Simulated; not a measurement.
Results of a calculation; reference values are marked as such.
The rutherfordium ion Rf2+, 102 electrons, occupied as [Rn] 5f14 7s1 6d1 (not the ground configuration). Level of theory: Dirac Kohn-Sham, LDA (Slater exchange, Perdew-Wang correlation), spin-unpolarised, spherical densities, finite nucleus; open shells fill j = l - 1/2 first; Fermi nuclear charge, rms radius 5.95 fm (estimated from 0.836 A^(1/3) + 0.57 fm) (a radial shooting solver on a logarithmic mesh with Libxc functionals).

X-ray form factor f0, the Fourier transform of the density (f0(0) = 102):

sin(theta)/lambda (1/angstrom)  f0 (electrons)
0.05                                   100.948
0.1                                     98.073
0.15                                    94.002
0.2                                     89.342
0.25                                    84.501
0.3                                     79.722
0.4                                     70.877
0.5                                     63.353
0.6                                     57.145
0.8                                     47.752
1                                       41.009
1.25                                    34.714
1.5                                     29.708
2                                       21.914

Time and hardware: the calculation behind this took 0.28 s (wall time) on one thread (processor not recorded).
